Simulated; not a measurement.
Results of a calculation; reference values are marked as such.
Species: the vanadium ion V7+. Configuration: [Ne] 3s2 3p4 (the NIST ground configuration). Code: a radial shooting solver on a logarithmic mesh with Libxc functionals. Model: Dirac Kohn-Sham, PBE, spin-unpolarised, spherical densities, finite nucleus; open shells are shared between the two j in proportion to 2j + 1; Fermi nuclear charge, rms radius 3.6002 fm.

Spin-orbit splittings of the eigenvalues, e(l+1/2) - e(l-1/2), with zeta = 2 splitting/(2l+1) and mean radii in bohr:

shell  occ.  splitting (eV)  zeta (eV)  <r> j=l-1/2  <r> j=l+1/2
2p        6           7.139      4.759       0.2712       0.2739
3p        4           1.097     0.7311       0.8890       0.8944
3d        0          0.1454    0.05815       0.8981       0.8995

The calculation behind this took 0.06 s of wall time on one thread (processor not recorded).
